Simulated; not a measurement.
Isolated molecules relaxed with PBE0-D4/def2-TZVP; ΔE leaves out vibrations. CCSD(T)/CBS adds triple-zeta CCSD(T) − MP2 to the extrapolated MP2 energy (def2 sets, frozen cores). Functionals use def2-TZVPP. B3LYP here is the variant with VWN-RPA as its local correlation; programs differ in this. For Ga outer-core shells are correlated without core-valence functions, which leaves a few kJ/mol of doubt a bond. Scalar relativity is left out up to krypton. One conformer a species, not always the lowest.

Consider the redistribution: `C=[CH][GaH][Cl]` + `CC(C)[O][AlH2]` → `CC(C)[O][GaH][Cl]` + `C=[CH][AlH2]`.

Task: Is it downhill or uphill in electronic energy at CCSD(T)/CBS, and by how much? (An estimate is asked.)

Result: the program gave: Uphill: ΔE = +68.5 kJ/mol.

Task: What do these levels give: PBE-D4, PBE0-D4, ωB97X-V, ωB97M-V, B2PLYP, PBE0, B3LYP, MP2/def2-TZVPP, HF/def2-QZVPP, MP2/def2-QZVPP, HF/CBS(def2), MP2/CBS(def2)? (Estimate.)

Result: Computed: PBE-D4 62.9, PBE0-D4 66.0, ωB97X-V 66.0, ωB97M-V 68.2, B2PLYP 69.5, PBE0 69.0, B3LYP 72.9, MP2/def2-TZVPP 66.5, HF/def2-QZVPP 74.7, MP2/def2-QZVPP 68.6, HF/CBS(def2) 74.7, MP2/CBS(def2) 70.1 kJ/mol.

Largest T1 diagnostic among the species: 0.013.

The D4 term adds −5.3 kJ/mol with B3LYP and −3.1 kJ/mol with PBE0; it sums over pairs of atoms, weighted by their polarisabilities, and B3LYP, whose exchange is more repulsive, gets the larger term. In def2-TZVPP, CCSD(T) changes the Hartree–Fock value by −9.5 kJ/mol (the triples alone add −2.8 kJ/mol) and MP2 changes it by −8.0 kJ/mol.

Wall-clock times of runs on species here (8 to 14 atoms): PBE-D4/def2-TZVPP single point (4 runs), 3.2 to 9.1 s each on 2 to 4 threads, plus one NVIDIA H100 GPU for one of the runs; PBE0-D4/def2-TZVP vibrational analysis (3 runs), 1.8 to 4.6 min each on 2 to 4 threads. They ran on AMD EPYC 7R13 or Arm Neoverse V1 (where recorded). Some hosts and some GPUs were shared with other jobs. The program was a development build.
